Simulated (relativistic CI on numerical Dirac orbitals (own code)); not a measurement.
# Sensitivity of the levels of Fl IV to α and to the nuclear radius

Method of calculation: Dirac-Coulomb-Breit CI, orbitals from a KLI potential per configuration, valence Slater integrals scaled by 0.85, P86 correlation energy added to each configuration, derivatives by finite differences, QED left out (own radial code, finite nucleus).

Configuration list (outside the closed core [Rn] 5f14): 6d10 7s, 6d9 7s2, 6d10 7p, 6d10 7d, 6d9 7s 7p, 6d9 7s 6f. Double excitations out of closed p, d and f shells are left out; levels of such configurations are missing from the list, as are those of other unlisted configurations, and high levels can miss mixing partners.

With x = (α/α₀)² − 1 an excitation energy changes as ω = ω₀ + qx; K = 2q/ω₀ is the relative enhancement. Terms are leading LS components, so labels can repeat. The field-shift factor is F = δν/δ⟨r²⟩ for the transition from the lowest level.

Lowest level 6d10 7s 2S_1/2.

| Level | ω₀ (cm⁻¹) | q (cm⁻¹) | F (GHz/fm²) |
| --- | --- | --- | --- |
| 6d9 7s2 2D_5/2 | 22154.9 | -242700 | 1890 |
| 6d9 7s2 2D_3/2 | 54485.8 | -220800 | 1970 |
| 6d10 7p 2P°_1/2 | 83490.4 | 50360 | -1320 |
| 6d9 7s 7p 4P°_5/2 | 90526.9 | -186300 | 473 |
| 6d9 7s 7p 4F°_7/2 | 100633.2 | -177200 | 454 |
| 6d9 7s 7p 2F°_5/2 | 103611.8 | -170500 | 410 |
| 6d9 7s 7p 4D°_3/2 | 104433.6 | -168800 | 391 |
| 6d9 7s 7p 4F°_3/2 | 124940.9 | -161400 | 528 |
| 6d9 7s 7p 2F°_5/2 | 137148.0 | -149700 | 460 |
| 6d10 7p 2P°_3/2 | 139437.2 | -5902 | -442 |
| 6d9 7s 7p 4D°_1/2 | 141274.8 | -129000 | 418 |
| 6d10 7p 2P°_3/2 | 143221.6 | 35840 | -673 |
| 6d9 7s 7p 4F°_9/2 | 150944.5 | -52850 | 139 |

Correlation outside the listed configurations is missing or only estimated: errors of thousands of cm⁻¹ between configurations and terms are usual at this charge. Rates and lifetimes follow the computed energies and can be off by large factors. The fine structure of a lone outer electron comes out too small, for d and f at times inverted, and misplaced configurations move strength between like terms.

**Question.** Which transition from the lowest level has the largest |K|?

**Answer.** 6d9 7s2 2D_5/2 at 22154.9 cm⁻¹, K = -21.9.
